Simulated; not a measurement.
Xe V, 50 electrons, occupied as [Kr] 4d9 5s2 5p2 6p1 (not the ground configuration).

Method: Dirac Kohn-Sham, PBEsol, spin-unpolarised, spherical densities, point nucleus; open shells fill j = l - 1/2 first; computed with a radial shooting solver on a logarithmic mesh with Libxc functionals.

Energy parts (hartree):
| part | energy |
|---|---|
| total | -7440.07316 |
| kinetic | 7905.18437 |
| electron-nucleus | -17984.53582 |
| Hartree | 2821.07776 |
| exchange-correlation | -181.79948 |

Orbitals (lengths in bohr, moments of r in powers of bohr):
orbital  occ.  eigenvalue (hartree)      <r^2>
1s1/2       2             -1264.004  0.0009643
2s1/2       2             -198.6740    0.01544
2p1/2       2             -186.8212    0.01140
2p3/2       4             -174.8996    0.01268
3s1/2       2             -42.49088     0.1073
3p1/2       2             -37.56533     0.1020
3p3/2       4             -35.29933     0.1099
3d3/2       4             -26.62971    0.09187
3d5/2       6             -26.15036    0.09417
4s1/2       2              -9.49002     0.5728
4p1/2       2              -7.73538     0.6219
4p3/2       4              -7.27276     0.6675
4d3/2       4              -4.41728     0.8350
4d5/2       5              -4.34027     0.8539
5s1/2       2              -2.53427      3.023
5p1/2       2              -2.03819      3.663
5p3/2       0              -1.95854      3.899
6p1/2       1              -0.89696      15.36
6p3/2       0              -0.87537      16.03

The highest occupied level is 6p1/2 at -24.408 eV. The configuration is held as typed, so some empty levels lie below it. Summed over all electrons, <r^2> = 43.29 bohr^2, which gives a Langevin (diamagnetic) susceptibility term of -34.3 x 10^-6 cm^3/mol.

Cost: the run behind this took 0.11 s on one thread (processor not recorded).
